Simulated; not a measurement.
A set of 12 reactions (ligand exchange), with CCSD(T)/CBS values in kJ/mol:

```
                                                                                         reaction      ΔE
                                          `O[SiH2][SiH](O)S` + H₂Se → `O[SiH2][SeH]` + `O[SiH2]S`   -80.2
                                                          `BCC(B)C` + `CC=N` → `BN=CC` + `BC(C)C`   -97.6
                      `O[SiH2]C(F)[TeH]` + `O[Si](F)(Cl)Cl` → `O[SiH2]O[Si](F)(Cl)Cl` + `FC[TeH]`  -134.3
                                                 `C[CH](C)[SnH3]` + `CCO` → `CC[O][SnH3]` + `CCC`   -43.4
                                 `N[Si](F)(Cl)Cl` + `[OH][GeH3]` → `F[Si](Cl)(Cl)[O][GeH3]` + NH₃   -67.1
                                                            `BOCO` + `CC(N)F` → `BNC(C)F` + `OCO`    -0.7
                                                              `BCC(B)C` + `BS` → `BSB` + `BC(C)C`   -46.9
            `C/[C]([AlH2])=C\[SiH3]` + `CO[Si](O)(O)O` → `CO[Si](O)(O)O[SiH3]` + `C=[C](C)[AlH2]`  -117.2
                                                                `COB(N)F` + H–F → `COB(F)F` + NH₃   -36.9
`[GeH3][SiH2][GeH2][SiH2][GeH2][GeH3]` + `NBS` → `NB[S][GeH3]` + `[SiH3][GeH2][SiH2][GeH2][GeH3]`   -17.5
                                      `C=C[CH2][InH][Cl]` + `CCNC` → `CC[N](C)[InH][Cl]` + `C=CC`   -29.0
                                                           `C#CCBCC` + H₂Se → `CCB[SeH]` + `C#CC`   -87.4
```

Computed with an electronic-structure code on PBE0-D4/def2-TZVP structures; ΔE is electronic, products minus reactants. CBS: MP2 limit from def2 TZ/QZ plus the TZ coupled-cluster correction, frozen cores. This one scheme is used for every species. Functionals use def2-TZVPP. B3LYP here is the variant with VWN-RPA as its local correlation; programs differ in this. def2 core potentials past Kr. For Ge, In, Se, Sn, Te outer-core shells are correlated without core-valence functions, which leaves a few kJ/mol of doubt a bond. Scalar relativity is left out up to krypton. One conformer a species, not always the lowest.

Problem. Give the mean, mean absolute and largest difference (level minus CCSD(T)/CBS, kJ/mol) for: PBE-D4, r2SCAN-D4, PBE0-D4, ωB97X-V, B2PLYP, PBE, PBE0, B3LYP, HF/def2-TZVPP, SCS-MP2/def2-TZVPP, CCSD/def2-TZVPP, SCS-MP2/def2-QZVPP, MP2/CBS(def2), CCSD/CBS(def2). (An estimate is asked.)

Solution. The program gave:
```json
{"level": "PBE-D4", "mean": "7.9", "mean absolute": "8.5", "largest": "20.2"}
{"level": "r2SCAN-D4", "mean": "1.7", "mean absolute": "4.5", "largest": "11.3"}
{"level": "PBE0-D4", "mean": "5.5", "mean absolute": "5.8", "largest": "12.7"}
{"level": "ωB97X-V", "mean": "0.1", "mean absolute": "3.5", "largest": "6.0"}
{"level": "B2PLYP", "mean": "-4.1", "mean absolute": "5.9", "largest": "-18.8"}
{"level": "PBE", "mean": "6.3", "mean absolute": "8.3", "largest": "16.8"}
{"level": "PBE0", "mean": "4.1", "mean absolute": "5.3", "largest": "14.2"}
{"level": "B3LYP", "mean": "-5.1", "mean absolute": "9.1", "largest": "-33.4"}
{"level": "HF/def2-TZVPP", "mean": "-18.2", "mean absolute": "21.5", "largest": "-59.3"}
{"level": "SCS-MP2/def2-TZVPP", "mean": "-3.4", "mean absolute": "4.0", "largest": "-8.2"}
{"level": "CCSD/def2-TZVPP", "mean": "-2.3", "mean absolute": "3.8", "largest": "-8.6"}
{"level": "SCS-MP2/def2-QZVPP", "mean": "-3.7", "mean absolute": "4.1", "largest": "-8.9"}
{"level": "MP2/CBS(def2)", "mean": "0.9", "mean absolute": "3.4", "largest": "9.9"}
{"level": "CCSD/CBS(def2)", "mean": "-2.3", "mean absolute": "2.9", "largest": "-8.8"}
```

The largest T1 diagnostic in the set is 0.015, for `BN=CC` (customary mark 0.02).

CCSD(T)/CBS is a level of theory with its own doubt, and the functionals carry their triple-zeta basis error, so these figures describe this set and don't rank the functionals.

Wall times of runs on species here (2 to 20 atoms): PBE0-D4/def2-TZVPP single point (44 runs), 0.15 to 16 s each on 2 to 6 threads, plus one NVIDIA H100 GPU for 6 of the runs; r2SCAN-D4/def2-TZVPP single point (44 runs), 0.5 to 16 s each on 2 to 6 threads, plus one NVIDIA H100 GPU for 6 of the runs; wB97X-V/def2-TZVPP single point (44 runs), 0.4 to 31 s each on 2 to 6 threads, plus one NVIDIA H100 GPU for 6 of the runs; MP2/def2-QZVPP single point (35 runs), 4.6 to 96 s each on 2 to 6 threads, plus one NVIDIA H100 GPU for 5 of the runs; PBE0-D4/def2-TZVP relaxation (44 runs), 0.76 s to 4 min each on 2 to 6 threads, plus one NVIDIA H100 GPU for 7 of the runs; PBE0-D4/def2-TZVP vibrational analysis (31 runs), 1.2 s to 5.3 min each on 2 to 4 threads, plus one NVIDIA H100 GPU for one of the runs. They ran on various AMD EPYC, Arm Neoverse and Intel Xeon processors (where recorded). Some hosts and some GPUs were shared, and the program was a development build.
